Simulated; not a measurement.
All-electron atom: At- in [Rn].

Method: scalar-relativistic Kohn-Sham, LDA (Slater exchange, VWN5 correlation), spin-unpolarised, spherical densities, finite nucleus; Fermi nuclear charge, rms radius 5.5391 fm; Watson sphere of charge +1.18 and radius 2.68 bohr; computed with a radial shooting solver on a logarithmic mesh with Libxc functionals.

Energy parts (hartree; the electron-nucleus part includes the sphere):
| part | energy |
|---|---|
| total | -22885.7370 |
| kinetic | 26077.2186 |
| electron-nucleus | -57315.7978 |
| Hartree | 8752.4471 |
| exchange-correlation | -399.6049 |

Orbitals (lengths in bohr, moments of r in powers of bohr):
| orbital | occ. | eigenvalue (hartree) | <r^2> |
|---|---|---|---|
| 1s | 2 | -3520.000 | 0.0003257 |
| 2s | 2 | -638.2794 | 0.004916 |
| 2p | 6 | -543.3382 | 0.004238 |
| 3s | 2 | -155.7437 | 0.03156 |
| 3p | 6 | -128.7954 | 0.03297 |
| 3d | 10 | -102.4533 | 0.02733 |
| 4s | 2 | -36.66765 | 0.1491 |
| 4p | 6 | -27.83566 | 0.1716 |
| 4d | 10 | -17.97820 | 0.1906 |
| 4f | 14 | -7.18595 | 0.2072 |
| 5s | 2 | -6.88308 | 0.6955 |
| 5p | 6 | -4.32555 | 0.9019 |
| 5d | 10 | -1.49380 | 1.463 |
| 6s | 2 | -0.78094 | 4.365 |
| 6p | 6 | -0.32150 | 7.769 |

The highest occupied level is 6p at -8.748 eV. Summed over all electrons, <r^2> = 83.48 bohr^2, which gives a Langevin (diamagnetic) susceptibility term of -66.1 x 10^-6 cm^3/mol. The density falls to 0.001 e/bohr^3 at r = 4.71 bohr.

The calculation behind this took 0.18 s (wall time) on one thread (processor not recorded).
